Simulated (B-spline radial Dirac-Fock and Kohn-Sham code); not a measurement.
# Electron momentum distribution of At²¹⁺: Compton profiles

System: At²¹⁺ in the configuration 1s2 2s2 2p6 3s2 3p6 3d10 4s2 4p6 4d10 4f14 5s2 5p2.

Calculated with an atomic code on a B-spline grid, using the impulse approximation on relativistic Hartree-Fock (Dirac-Fock) wave functions, averaged over the configuration. pz is in atomic units of momentum; subshell profiles are per electron, for a selection of subshells; open shells are spread over both j values by their weights.

```
 pz   J total   J 4p1/2   J 4d5/2   J 4f7/2   J 5p3/2
  0     3.873    0.0826    0.0680    0.0543     0.173
0.2     3.865    0.0826    0.0680    0.0543     0.173
0.3     3.855    0.0826    0.0680    0.0543     0.173
0.4     3.842    0.0826    0.0680    0.0543     0.173
0.5     3.824    0.0826    0.0680    0.0543     0.172
0.6     3.803    0.0826    0.0680    0.0543     0.172
0.8     3.751    0.0825    0.0680    0.0543     0.170
  1     3.688    0.0824    0.0680    0.0543     0.167
1.2     3.616    0.0822    0.0680    0.0543     0.161
1.4     3.538    0.0819    0.0680    0.0543     0.153
1.6     3.456    0.0814    0.0680    0.0543     0.142
1.8     3.372    0.0808    0.0679    0.0543     0.129
  2     3.290    0.0800    0.0678    0.0543     0.115
2.5     3.096    0.0769    0.0672    0.0542    0.0784
  3     2.926    0.0723    0.0661    0.0540    0.0475
  4     2.627    0.0589    0.0610    0.0526    0.0190
  5     2.309    0.0428    0.0518    0.0491    0.0162
  7     1.635    0.0170    0.0287    0.0370   0.00987
 10    0.9570   0.00582   0.00737    0.0184   0.00189
 15    0.4733   0.00456   0.00252   0.00436   0.00127
 20    0.2665   0.00162   0.00216  0.000992  0.000366
 30    0.1050  0.000322  0.000624  6.45e-05  0.000106
 40   0.04968  0.000287  0.000138  6.19e-06  7.90e-05
 60   0.01612  0.000101  8.97e-06    < 1e-6  1.86e-05
100  0.003600  1.07e-05    < 1e-6    < 1e-6  1.14e-06
```

J(0) = 3.873. The 5s1/2 subshell gives the largest part, 13 %.

Mean momentum ⟨p⟩ by subshell (a.u.): 1s1/2 96.3, 2s1/2 34.3, 2p1/2 44.8, 2p3/2 37.7, 3s1/2 17.2, 3p1/2 20.5, 3p3/2 18.4, 3d3/2 22.1, 3d5/2 21.4, 4s1/2 9.11, 4p1/2 10.2, 4p3/2 9.35, 4d3/2 10.5, 4d5/2 10.2, 4f5/2 11.0, 4f7/2 10.9, 5s1/2 4.86, 5p1/2 5.28, 5p3/2 4.96.
